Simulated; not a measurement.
The numbers below are computed, except where a source is named.
Pu14+, 80 electrons, occupied as [Hg].

Code: a radial shooting solver on a logarithmic mesh with Libxc functionals. Model: Dirac Kohn-Sham, BLYP, spin-unpolarised, spherical densities, finite nucleus; Fermi nuclear charge, rms radius 5.8948 fm.

Energy parts (eV):
total: -805998.55
kinetic: 997523.98
electron-nucleus: -2069934.84
Hartree: 279754.11
exchange-correlation: -13341.80

Orbitals (lengths in bohr, moments of r in powers of bohr):
| orbital | occ. | eigenvalue (eV) | <r> |
|---|---|---|---|
| 1s1/2 | 2 | -122125.8 | 0.01323 |
| 2s1/2 | 2 | -23196.90 | 0.05470 |
| 2p1/2 | 2 | -22421.09 | 0.04413 |
| 2p3/2 | 4 | -18159.33 | 0.05463 |
| 3s1/2 | 2 | -6079.676 | 0.1425 |
| 3p1/2 | 2 | -5720.254 | 0.1336 |
| 3p3/2 | 4 | -4732.650 | 0.1525 |
| 3d3/2 | 4 | -4157.261 | 0.1313 |
| 3d5/2 | 6 | -3959.243 | 0.1368 |
| 4s1/2 | 2 | -1747.697 | 0.3089 |
| 4p1/2 | 2 | -1583.457 | 0.3067 |
| 4p3/2 | 4 | -1322.565 | 0.3436 |
| 4d3/2 | 4 | -1059.537 | 0.3392 |
| 4d5/2 | 6 | -1011.802 | 0.3502 |
| 4f5/2 | 6 | -666.0363 | 0.3367 |
| 4f7/2 | 8 | -653.3162 | 0.3420 |
| 5s1/2 | 2 | -573.4469 | 0.6339 |
| 5p1/2 | 2 | -507.6666 | 0.6551 |
| 5p3/2 | 4 | -441.8881 | 0.7276 |
| 5d3/2 | 4 | -343.1062 | 0.7913 |
| 5d5/2 | 6 | -332.6448 | 0.8134 |
| 6s1/2 | 2 | -254.0551 | 1.221 |

The highest occupied level is 6s1/2 at -254.06 eV. The density falls to 0.001 e/bohr^3 at r = 2.28 bohr.

Timing: the run behind this took 0.12 s (wall time) on one thread (processor not recorded).
